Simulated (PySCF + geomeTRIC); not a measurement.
Species: CH7BSi, SMILES `CB[SiH3]` (charge 0, multiplicity 1).

Q: Give a relaxed geometry from PySCF + geomeTRIC with B3LYP-D3(BJ)/def2-TZVP.

A: One answer among several that fit: the end point of this relaxation (other conformers can exist; outside a Z-matrix the atoms follow the SMILES, hydrogens last).
Bonded distances (Å): C1–B2 1.553, C1–H4 1.092, C1–H5 1.091, C1–H6 1.105, B2–Si3 2.019, B2–H7 1.197, Si3–H8 1.490, Si3–H9 1.486, Si3–H10 1.486. Bond angles (°): B2–C1–H4 114.6, B2–C1–H5 116.0, B2–C1–H6 103.6, H4–C1–H5 110.1, H4–C1–H6 105.4, H5–C1–H6 106.0, C1–B2–Si3 124.1, C1–B2–H7 118.4, Si3–B2–H7 117.4, B2–Si3–H8 107.9, B2–Si3–H9 113.7, B2–Si3–H10 112.0, H8–Si3–H9 107.5, H8–Si3–H10 107.2, H9–Si3–H10 108.2.
